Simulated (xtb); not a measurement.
xtb input (GFN2-xTB):

```bash
xtb mol.xyz --gfn 2 --ohess tight --chrg 0 --uhf 1
```
mol.xyz:
```
7

C     -1.38750695    -0.11862163    -0.03766041
C      0.06609208     0.02640112    -0.33372975
F      0.85449727    -0.98172335     0.12851584
F      0.59227459     1.13695062     0.10535426
H     -1.57746569    -0.20068004     1.05465576
H     -1.73028528    -1.02040648    -0.52609300
H     -1.92554643     0.69182433    -0.47662983
```

Output:

```
           -------------------------------------------------
          |                Calculation Setup                |
           -------------------------------------------------

           -------------------------------------------------
          |                 G F N 2 - x T B                 |
           -------------------------------------------------

        Reference                      10.1021/acs.jctc.8b01176
      * Hamiltonian:
        H0-scaling (s, p, d)           1.850000    2.230000    2.230000
        zeta-weighting                 0.500000
      * Dispersion:
        s8                             2.700000
        a1                             0.520000
        a2                             5.000000
        s9                             5.000000
      * Repulsion:
        kExp                           1.500000    1.000000
        rExp                           1.000000
      * Coulomb:
        alpha                          2.000000
        third order                    shell-resolved
        anisotropic                    true
        a3                             3.000000
        a5                             4.000000
        cn-shift                       1.200000
        cn-exp                         4.000000
        max-rad                        5.000000

          ...................................................
          :                      SETUP                      :
          :.................................................:
          :  # basis functions                  19          :
          :  # atomic orbitals                  19          :
          :  # shells                           11          :
          :  # electrons                        25          :
          :  max. iterations                   250          :
          :  Hamiltonian                  GFN2-xTB          :
          :  restarted?                      false          :
          :  GBSA solvation                  false          :
          :  PC potential                    false          :
          :  electronic temp.          300.0000000     K    :
          :  accuracy                    1.0000000          :
          :  -> integral cutoff          0.2500000E+02      :
          :  -> integral neglect         0.1000000E-07      :
          :  -> SCF convergence          0.1000000E-05 Eh   :
          :  -> wf. convergence          0.1000000E-03 e    :
          :  Broyden damping             0.4000000          :
          :  net charge                          0          :
          :  unpaired electrons                  1          :
          ...................................................

 iter      E             dE          RMSdq      gap      omega  full diag
   1    -15.2705634 -0.152706E+02  0.356E+00   10.70       0.0  T
   2    -15.2872998 -0.167364E-01  0.196E+00   10.98       1.0  T
   3    -15.2882088 -0.908938E-03  0.955E-01   10.96       1.0  T
   4    -15.2887384 -0.529608E-03  0.149E-01   11.00       1.0  T
   5    -15.2887564 -0.180227E-04  0.623E-02   10.98       1.0  T
   6    -15.2887599 -0.347672E-05  0.220E-02   10.98       1.7  T
[...]
           -------------------------------------------------

      molecular mass/u    :       65.0421004
   center of mass at/Å    :        0.1108573       0.0249232      -0.0065558
  moments of inertia/u·Å² :        0.4950134E+02   0.5663350E+02   0.1011312E+03
rotational constants/cm⁻¹ :        0.3405490E+00   0.2976618E+00   0.1666906E+00

 * 4 selected distances

     #   Z          #   Z                                           value/Å
     1   6 C        2   6 C                                       1.4774801 (max)
     1   6 C        5   1 H                                       1.0973582
     1   6 C        6   1 H                                       1.0872256
     1   6 C        7   1 H                                       1.0867762 (min)

 * 2 distinct bonds (by element types)

   Z      Z             #   av. dist./Å        max./Å        min./Å
   1 H    6 C           3     1.0904533     1.0973582     1.0867762
   6 C    6 C           1     1.4774801     1.4774801     1.4774801

           -------------------------------------------------
          |               Frequency Printout                |
           -------------------------------------------------
 projected vibrational frequencies (cm⁻¹)
eigval :       -0.00    -0.00    -0.00    -0.00     0.00     0.00
eigval :      114.40   339.92   370.30   450.84   864.11   969.10
eigval :     1044.60  1192.19  1270.67  1375.58  1432.99  1435.17
eigval :     2894.01  3045.05  3055.01
 reduced masses (amu)
   1: 11.44   2: 16.62   3: 15.31   4: 15.52   5: 15.69   6: 16.42   7:  2.13   8: 12.49
   9: 11.20  10: 17.07  11: 13.11  12:  7.08  13:  5.50  14: 11.64  15: 11.89  16:  3.71
  17:  1.60  18:  1.59  19:  1.72  20:  1.50  21:  1.91
Molecule has the following symmetry elements: (sigma)
It seems to be the Cs point group
 IR intensities (km·mol⁻¹)
   1:  3.99   2:  0.15   3:  0.18   4:  2.66   5:  0.85   6:  0.85   7:  0.05   8:  0.09
   9:  6.00  10: 14.38  11: 12.95  12: 19.36  13: 12.75  14:275.78  15:165.75  16: 45.66
  17:  8.89  18:  8.07  19:  7.31  20:  1.74  21:  5.04
 Raman intensities (Ä⁴*amu⁻¹)
   1:  0.00   2:  0.00   3:  0.00   4:  0.00   5:  0.00   6:  0.00   7:  0.00   8:  0.00
   9:  0.00  10:  0.00  11:  0.00  12:  0.00  13:  0.00  14:  0.00  15:  0.00  16:  0.00
  17:  0.00  18:  0.00  19:  0.00  20:  0.00  21:  0.00
 output can be read by thermo (or use thermo option).
 writing <g98.out> molden fake output.
 recommended (thermochemical) frequency scaling factor: 1.0
           -------------------------------------------------
          |             Thermodynamic Functions             |
           -------------------------------------------------

cs  symmetry found (for desy threshold:  0.10E+00) used in thermo

          ...................................................
          :                      SETUP                      :
          :.................................................:
          :  # frequencies                          15      :
          :  # imaginary freq.                       0      :
          :  linear?                             false      :
          :  only rotor calc.                    false      :
          :  symmetry                               cs      :
          :  rotational number                       1      :
          :  scaling factor                  1.0000000      :
          :  rotor cutoff                   50.0000000 cm⁻¹ :
          :  imag. cutoff                  -20.0000000 cm⁻¹ :
          :.................................................:

    mode    ω/cm⁻¹     T·S(HO)/kcal·mol⁻¹    T·S(FR)/kcal·mol⁻¹   T·S(vib)
   ------------------------------------------------------------------------
       1    114.40    -0.95197 ( 96.48%)    -0.81074 (  3.52%)    -0.94700
   ------------------------------------------------------------------------

   temp. (K)  partition function   enthalpy   heat capacity  entropy
                                   cal/mol     cal/K/mol   cal/K/mol   J/K/mol
 298.15  VIB   4.12                 1172.118      8.363      6.731
         ROT  0.407E+05              888.752      2.981     24.072
         INT  0.168E+06             2060.870     11.344     30.803
         TR   0.508E+27             1481.254      4.968     38.418
         TOT                        3542.1244    16.3121    69.2217   289.6236

       T/K    H(0)-H(T)+PV         H(T)/Eh          T*S/Eh         G(T)/Eh
   ------------------------------------------------------------------------
    298.15    0.564473E-02    0.508753E-01    0.328895E-01    0.179859E-01
   ------------------------------------------------------------------------

         :::::::::::::::::::::::::::::::::::::::::::::::::::::
         ::                  THERMODYNAMIC                  ::
         :::::::::::::::::::::::::::::::::::::::::::::::::::::
         :: total free energy         -15.181313652373 Eh   ::
         ::.................................................::
         :: total energy              -15.199299507970 Eh   ::
         :: zero point energy           0.045230588981 Eh   ::
         :: G(RRHO) w/o ZPVE           -0.027244733384 Eh   ::
         :: G(RRHO) contrib.            0.017985855597 Eh   ::
         :::::::::::::::::::::::::::::::::::::::::::::::::::::

optimized geometry written to: xtbopt.xyz

           -------------------------------------------------
          | TOTAL ENERGY              -15.199299507970 Eh   |
          | TOTAL ENTHALPY            -15.148424184491 Eh   |
          | TOTAL FREE ENERGY         -15.181313652373 Eh   |
          | GRADIENT NORM               0.000300451327 Eh/α |
          | HOMO-LUMO GAP              10.844719139846 eV   |
           -------------------------------------------------

------------------------------------------------------------------------
Note: The following floating-point exceptions are signalling: IEEE_UNDERFLOW_FLAG IEEE_DENORMAL
normal termination of xtb
------------------------------------------------------------------------
 total:
 SCF:
 ANC optimizer:
 analytical hessian:
```
